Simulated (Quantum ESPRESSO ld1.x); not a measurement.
All-electron atom: Rn LVII in [Ar] 3d10 4s2. Calculated with ld1.x of Quantum ESPRESSO 7.5: non-relativistic Kohn-Sham, revPBE, spin-unpolarised, spherical densities, point nucleus; relativity is left out, which matters for an element this heavy.

Normalised radial functions P(r) = r R(r), r in bohr:

r              2s      3d       4s
0.001922   0.8617  0.0002   0.2520
0.002443   1.0450  0.0005   0.3055
0.003106   1.2503  0.0010   0.3652
0.003917   1.4619  0.0019   0.4265
0.00498    1.6788  0.0038   0.4887
0.006331   1.8667  0.0075   0.5414
0.008048   1.9840  0.0147   0.5716
0.01023    1.9730  0.0285   0.5613
0.01301    1.7635  0.0542   0.4885
0.0164     1.3057  0.0989   0.3383
0.02085    0.5227  0.1797   0.0885
0.02651   -0.5584  0.3164  -0.2449
0.0337    -1.8153  0.5355  -0.6048
0.04284   -2.9983  0.8625  -0.8756
0.05402   -3.7595  1.2899  -0.9023
0.06868   -3.8774  1.8156  -0.5537
0.08731   -3.2658  2.3284   0.1654
0.111     -2.1987  2.6628   0.9693
0.1411    -1.1379  2.6439   1.3268
0.1779    -0.4449  2.2240   0.8185
0.2262    -0.1146  1.5022  -0.4817
0.2876    -0.0181  0.7731  -1.7437
0.3656    -0.0016  0.2822  -2.0589
0.4647    -0.0001  0.0664  -1.3944
0.5861    0.0000  0.0097  -0.5796
0.745     0.0000  0.0007  -0.1297
0.9471    0.0000  0.0000  -0.0141

2s: eigenvalue -18038.8 eV, 1 radial node at r = 0.0236 bohr, <r> = 0.0737 bohr, 90 % of the charge inside 0.113 bohr. 3d: eigenvalue -5944.9 eV, 0 radial nodes, <r> = 0.148 bohr, 90 % of the charge inside 0.227 bohr. 4s: eigenvalue -3368.7 eV, 3 radial nodes at r = 0.0223, 0.0832, 0.209 bohr, <r> = 0.345 bohr, 90 % of the charge inside 0.485 bohr.

Cost: the calculation behind this took 0.73 s on one thread (processor not recorded).
